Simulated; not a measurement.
The astatine ion At+ inside a hard spherical wall (all orbitals vanish at R), configuration held at [Hg] 6p4 and not refilled when levels cross. Method: scalar-relativistic Kohn-Sham, LDA (Slater exchange, Perdew-Wang correlation), spin-polarised, spherical densities, point nucleus; open shells are filled with parallel spins first (spin-orbit coupling, left out, can overturn this in heavy ions); computed with a radial shooting solver on a logarithmic mesh with Libxc functionals. Eigenvalues in eV for spin up, with the zero of energy where the potential of the charges vanishes at infinity; a dash marks a level that is unbound or too diffuse for the functional's potential to be trusted. A positive occupied level is held by the wall or, in an anion where self-interaction has pushed it up, behind a barrier. The pressure on the wall is -dE/dV.

R (bohr)  E (hartree)  kinetic (hartree)    e(5p)    e(5d)    e(6s)    e(6p)  e(7s, empty)  e(6d, empty)  pressure (GPa)
free      -22855.5844          26122.565  -125.94  -48.797  -28.614  -15.166        -5.630        -4.000               0
10        -22855.5844          26122.566  -125.94  -48.797  -28.613  -15.166        -5.552        -3.933        0.000351
5         -22855.5176          26123.075  -124.51  -47.420  -27.495  -13.865         2.516         0.485            10.7
4         -22855.2132          26124.826  -121.22  -44.306  -24.799  -10.221        17.094         8.134            94.1
3         -22853.3250          26133.663  -111.04  -34.852  -14.087    4.917        65.574        33.983            1120
2.5       -22849.3989          26150.224  -98.349  -22.794    3.813   29.301        131.16        70.059            4930
2         -22836.1789          26201.275  -70.971    5.772   55.813   95.905        284.14        156.58           28000

Timing: 7 timed runs behind this took 0.38 to 0.44 s of wall time each (median 0.41 s), on one thread (processor not recorded).
